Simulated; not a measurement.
Name a neutral molecule of C, F, Hf and H with HOMO energy (B3LYP/def2-TZVPP) between -8.45 and -8.15 eV and vertical ionisation energy (CCSD(T)/def2-TZVPP) between 10.80 and 11.10 eV (PBE0-D4/def2-TZVP geometry).

`[CH3][Hf]([F])([F])[F]` (-8.28 eV, 10.82 eV). Other molecules can fit too; these were computed, each in one conformer that needn't be the lowest.

B3LYP here is the variant with VWN-RPA as its local correlation; programs differ in this.

Wall-clock time of a run on this molecule: CCSD(T)/def2-TZVPP single point, 2.3 min. It ran on 4 threads of Arm Neoverse V2. Shared host; development build.
